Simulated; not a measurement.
Problem. The mean radii <r> (bohr) of the occupied orbitals of an atom or ion are listed with their occupations. Calculated with a radial shooting solver on a logarithmic mesh with Libxc functionals: scalar-relativistic Kohn-Sham, exchange-only r2SCAN, spin-polarised, spherical densities, finite nucleus; meta-GGA in the generalised Kohn-Sham scheme; Fermi nuclear charge, rms radius of each element as measured or else 0.836 A^(1/3) + 0.57 fm.

| orbital | occ. | <r> |
|---|---|---|
| 1s down | 1 | 0.01280 |
| 1s up | 1 | 0.01280 |
| 2s down | 1 | 0.05370 |
| 2s up | 1 | 0.05370 |
| 2p down | 3 | 0.05065 |
| 2p up | 3 | 0.05065 |
| 3s up | 1 | 0.1386 |
| 3s down | 1 | 0.1386 |
| 3p up | 3 | 0.1438 |
| 3p down | 3 | 0.1438 |
| 3d up | 5 | 0.1312 |
| 3d down | 5 | 0.1312 |
| 4s up | 1 | 0.2987 |
| 4s down | 1 | 0.2988 |
| 4p up | 3 | 0.3233 |
| 4p down | 3 | 0.3233 |
| 4d up | 5 | 0.3349 |
| 4d down | 5 | 0.3349 |
| 4f up | 7 | 0.3277 |
| 4f down | 7 | 0.3276 |
| 5s up | 1 | 0.6173 |
| 5s down | 1 | 0.6148 |
| 5p up | 3 | 0.6958 |
| 5p down | 3 | 0.6925 |
| 5d up | 5 | 0.8089 |
| 5d down | 5 | 0.8054 |
| 6s up | 1 | 1.359 |
| 6s down | 1 | 1.384 |
| 6p up | 3 | 1.683 |
| 6p down | 3 | 1.731 |
| 5f up | 7 | 1.248 |
| 5f down | 1 | 1.335 |

Name the element and its charge. Open shells, if any, are filled with parallel spins first.

Solution. Z = 96, curium, charge +2: Cm2+ in [Rn] 5f8. The 1s radius gives Z: for a bare nucleus <r> = (2 gamma + 1)/(2Z) with gamma = sqrt(1 - (Z/c)^2), 0.01264 bohr for Z = 96, and screening makes it slightly larger (0.01280 here). The occupations add up to 94, and the charge is Z minus that.

Cost: the run behind this took 0.45 s on one thread of Arm Neoverse N1. The host was shared with other jobs, which can slow a run.
